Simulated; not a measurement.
The same molecule with X = B, Al, In. PBE0-D4/def2-TZVP geometries, multiplicity 1. Each molecule was computed in one conformer, which needn't be the lowest.

Elements past krypton have def2 core potentials.

| X | molecule | mean X–O bond length / Å | HOMO energy (B3LYP/def2-TZVPP) / eV | size of the dipole moment (ωB97M-V/def2-TZVPP) / D | size of the dipole moment (B3LYP/def2-TZVPP) / D |
| --- | --- | --- | --- | --- | --- |
| B | `COB(O)O[SiH3]` | 1.365 | -8.44 | 3.07 | 3.05 |
| In | `C[O][In]([OH])[O][SiH3]` | 1.967 | -7.79 | 0.54 | 0.53 |

Task: Give the row for X = Al, `C[O][Al]([OH])[O][SiH3]`. (Estimate.)

Result: The calculation gave: 
| X | molecule | mean X–O bond length / Å | HOMO energy (B3LYP/def2-TZVPP) / eV | size of the dipole moment (ωB97M-V/def2-TZVPP) / D | size of the dipole moment (B3LYP/def2-TZVPP) / D |
| --- | --- | --- | --- | --- | --- |
| Al | `C[O][Al]([OH])[O][SiH3]` | 1.679 | -7.98 | 1.48 | 1.47 |

From B to In the mean X–O bond length rises at each step, by 0.602 Å in all; the HOMO energy (B3LYP/def2-TZVPP) rises at each step, by 0.65 eV in all. Bonds lengthen as the atom grows down the group. Dipoles are sizes alone, and their direction can turn along the series.

B3LYP here is the variant with VWN-RPA as its local correlation; programs differ in this.

Wall-clock times of runs on species here (13 atoms): PBE0-D4/def2-TZVPP single point (3 runs), 2.2 to 12 s each on 2 threads, plus one NVIDIA H100 GPU for 2 of the runs; PBE0-D4/def2-TZVP vibrational analysis, 93 s on one NVIDIA H100 GPU, with 2 threads. The processor was AMD EPYC 7R13 (where recorded). Some hosts and some GPUs were shared, so the times are rough. The program was a development build.
